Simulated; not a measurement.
Results of a calculation; reference values are marked as such.
Spin polarisation of the 7p2 shell in Fl. Start: [Rn] 5f14 6d10 7s2 7p(up 1, down 1); electrons of 7p are moved from spin down to spin up, other shells keep equal spins. Code: a radial shooting solver on a logarithmic mesh with Libxc functionals. Model: scalar-relativistic Kohn-Sham, PBEsol, spin-polarised, spherical densities, point nucleus.

moment (Bohr magnetons),E - E(0) (eV),e(7p up) (eV),e(7p down) (eV),7s down minus up (eV),6d down minus up (eV),6p down minus up (eV)
0,0.000,-3.226,-3.226,0.000,0.000,0.000
0.5,-0.037,-3.364,-3.064,0.173,0.053,0.006
1,-0.150,-3.481,-2.880,0.347,0.106,0.012
1.5,-0.337,-3.575,-2.677,0.525,0.161,0.019
2,-0.600,-3.647,-2.398,0.706,0.217,0.025

At moment 2 the spin-polarisation energy is -0.600 eV and the 7p exchange splitting 1.249 eV, that is 0.625 eV per Bohr magneton; E = -I m^2/4 would give I = 0.600 eV.

Cost: 5 timed runs behind this took 0.43 s of wall time each, on one thread (processor not recorded).
